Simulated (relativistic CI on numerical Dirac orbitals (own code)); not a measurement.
One change at a time: Pa⁴¹⁺

Base calculation: Dirac-Coulomb-Breit CI, orbitals from a KLI potential per configuration, QED by a radiative potential, unscaled Slater integrals.

Configuration list (outside the closed core [Ar] 3d10): 4s²4p⁶4d¹⁰4f⁴, 4s²4p⁶4d⁹4f⁵, 4s²4p⁶4d¹⁰4f³5s, 4s²4p⁵4d¹⁰4f⁵, 4s²4p⁶4d¹⁰4f³5p, 4s²4p⁶4d¹⁰4f²5s², 4s4p⁶4d¹⁰4f⁵, 4s²4p⁶4d¹⁰4f²5s5p, 4s²4p⁶4d¹⁰4f³5d, 4s²4p⁶4d⁹4f⁴5s, 4s²4p⁶4d¹⁰4f²5p², 4s²4p⁶4d¹⁰4f²5s5d, 4s²4p⁶4d⁹4f³5s², 4s²4p⁶4d¹⁰4f³5f, 4s²4p⁶4d¹⁰4f²5p5d, 4s²4p⁶4d¹⁰4f³5g, 4p⁶4d¹⁰4f⁶, 4s²4p⁶4d¹⁰4f³6s, 4s²4p⁶4d¹⁰4f³6p, 4s²4p⁶4d¹⁰4f³6d. Levels of other configurations are missing.

Variants: (1) P86 correlation estimate; (2) Breit term removed; (3) non-relativistic limit. Shifts of the energy above 4s²4p⁶4d¹⁰4f⁴ ⁵I4, in cm⁻¹, for the lowest level and the first level of each name with at least 55 % of one term (blank where a level changes its place among those of its configuration and J or its character, or is not in the variant):

```json
{"Level": "4s²4p⁶4d¹⁰4f⁴ ⁵I4", "Base": "0", "Δ(1)": "0", "Δ(2)": "0", "Δ(3)": "0"}
{"Level": "4s²4p⁶4d¹⁰4f⁴ ⁵I5", "Base": "77872", "Δ(1)": "0", "Δ(2)": "+4165", "Δ(3)": "-77872"}
{"Level": "4s²4p⁶4d¹⁰4f⁴ ⁵F1", "Base": "116684", "Δ(1)": "0", "Δ(2)": "+1907", "Δ(3)": "-70566"}
{"Level": "4s²4p⁶4d¹⁰4f⁴ ⁵D1", "Base": "209921", "Δ(1)": "+2", "Δ(2)": "+1060", "Δ(3)": ""}
{"Level": "4s²4p⁶4d¹⁰4f⁴ ³P1", "Base": "238770", "Δ(1)": "+1", "Δ(2)": "+5964", "Δ(3)": "-149044"}
{"Level": "4s²4p⁶4d¹⁰4f⁴ ³M9", "Base": "245159", "Δ(1)": "0", "Δ(2)": "+13403", "Δ(3)": ""}
{"Level": "4s²4p⁶4d¹⁰4f⁴ ³L8", "Base": "246494", "Δ(1)": "0", "Δ(2)": "+12455", "Δ(3)": "-163694"}
{"Level": "4s²4p⁶4d¹⁰4f⁴ ³I6", "Base": "259586", "Δ(1)": "0", "Δ(2)": "+9634", "Δ(3)": ""}
{"Level": "4s²4p⁶4d¹⁰4f⁴ ³M10", "Base": "282970", "Δ(1)": "0", "Δ(2)": "+15826", "Δ(3)": "-183909"}
{"Level": "4s²4p⁶4d¹⁰4f⁴ ³L9", "Base": "345652", "Δ(1)": "0", "Δ(2)": "+16784", "Δ(3)": ""}
```

At this charge energies of transitions that change n are usually good to better than 1 %, and those within a shell (Δn = 0) to a few per cent.

Ionisation energy from the two ground configurations alone: base 1903.97 eV; P86 correlation estimate 1906.16 eV; Breit term removed 1904.64 eV. The NIST ASD value (theoretical) is 1910 eV.

LS names give the leading component of a level, which can be under half, so a name can repeat, a term be missing and a line seem to break the LS rules.

Run times: 4 timed runs behind this needed 7.9 to 12 s of wall time each, on one thread (processor not recorded).
